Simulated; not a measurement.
Species: In+. Configuration: [Kr] 4d10 5s2 (the NIST ground configuration).

Method: scalar-relativistic Kohn-Sham, PBE, spin-unpolarised, spherical densities, finite nucleus; Fermi nuclear charge, rms radius 4.6156 fm; computed with a radial shooting solver on a logarithmic mesh with Libxc functionals.

Energy parts (eV):
part                       energy
total                 -160038.244
kinetic                166800.980
electron-nucleus      -386601.445
Hartree                 64097.654
exchange-correlation    -4335.434

Orbitals (lengths in bohr, moments of r in powers of bohr):
orbital  occ.  eigenvalue (eV)      <r>
1s          2        -27760.27  0.02971
2s          2        -4162.919   0.1285
2p          6        -3737.313   0.1122
3s          2        -795.9960   0.3486
3p          6        -656.6010   0.3471
3d         10        -440.1754   0.3243
4s          2        -127.1172   0.8481
4p          6         -85.5996   0.9219
4d         10         -26.0736    1.178
5s          2         -14.9249    2.482
5p          0          -8.4316    3.191

The highest occupied level is 5s at -14.925 eV. The electron density at the nucleus is 1.796e+05 e/bohr^3 (large components only).

Run time: the calculation behind this took 0.11 s of wall time on one thread (processor not recorded).
